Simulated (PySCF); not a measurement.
Atoms are numbered as in `[CH3:1][N:2]([CH3:3])[GaH2:4]`. Hydrogens are named by the atom that carries them.

Geometry: PBE0-D3(BJ)/def2-SVP; GIAO absolute shieldings from PySCF 2.14.0 with density-fitted response routines, gas phase, non-relativistic, averaged over equivalent atoms.

At PBE0/pcSseg-1 (132 basis functions, 50 s wall time (29 s CPU) on 1 thread of an x86-64 server CPU, shared host):
| atoms | σ (ppm) |
| --- | --- |
| C1/C3 | 139.0 |
| N2 | 145.9 |
| Ga4 | 1312.4 |
| H(Ga4) | 26.19 |
| H(C1)/H(C3) | 28.28 |

**Question.** Estimate the result of repeating the calculation with WP04/pcSseg-2.

**Answer.** 
| atoms | σ at WP04/pcSseg-2 | change |
| --- | --- | --- |
| C1/C3 | 125.8 | -13.2 |
| N2 | 138.5 | -7.4 |
| Ga4 | 1338.2 | +25.8 |
| H(Ga4) | 27.12 | +0.93 |
| H(C1)/H(C3) | 28.81 | +0.53 |

The largest change is at Ga4 (Ga bonded to N, 2 H). Cost: 283 basis functions, 2.2 min wall time (80 s CPU) on 1 thread of an x86-64 server CPU, shared host.

Relativistic effects, spin–orbit coupling among them, are left out; they matter for Ga and for the light atoms bonded to it.
